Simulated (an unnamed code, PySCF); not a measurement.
Noncovalent pair: AsH3 (SMILES [AsH3]) (first 4 atoms) with H4OSi (SMILES O[SiH3]); geometry from B3LYP-D3(BJ)/def2-TZVP, rigid monomers moved along the line of their centres of mass till As1···H7 is 3.62 Å.
(charge 0, multiplicity 1):
```xyz
10

As    -0.371    -0.127    -0.245
H     -1.827    -0.187    -0.675
H      0.150    -0.509    -1.620
H     -0.257     1.365    -0.515
O      1.016    -1.429     3.921
Si     0.893    -0.171     4.977
H      0.757    -1.261     3.005
H      1.778     0.961     4.599
H      1.298    -0.694     6.298
H     -0.495     0.353     5.054
```

Interaction energies are E(AB) − E(A) − E(B) at the monomers' geometry in the complex; basis-set methods are counterpoise corrected.

Correlated levels freeze the cores. Filled d and f shells under p-block atoms count as core. CBS: X⁻³ extrapolation of the correlation energy, Hartree–Fock from the larger set.

The values were computed with the unnamed code; PySCF for the dispersion terms.

The comparison value is -1.42 kcal/mol (MP2/CBS(def2-SVPD, def2-TZVPPD) + ΔCCSD(T)/def2-SVPD). It is a level with limits of its own, not the exact answer.

Task: Order these levels by how close they come to the comparison value for the interaction energy, closest first: B3LYP/def2-TZVPPD, r2SCAN-D3(BJ)/def2-TZVPPD, PBE0-D3(BJ)/def2-TZVPPD. Give each level's value less the comparison value.

Result: r2SCAN-D3(BJ)/def2-TZVPPD (-0.06 kcal/mol), PBE0-D3(BJ)/def2-TZVPPD (-0.28 kcal/mol), B3LYP/def2-TZVPPD (0.48 kcal/mol)
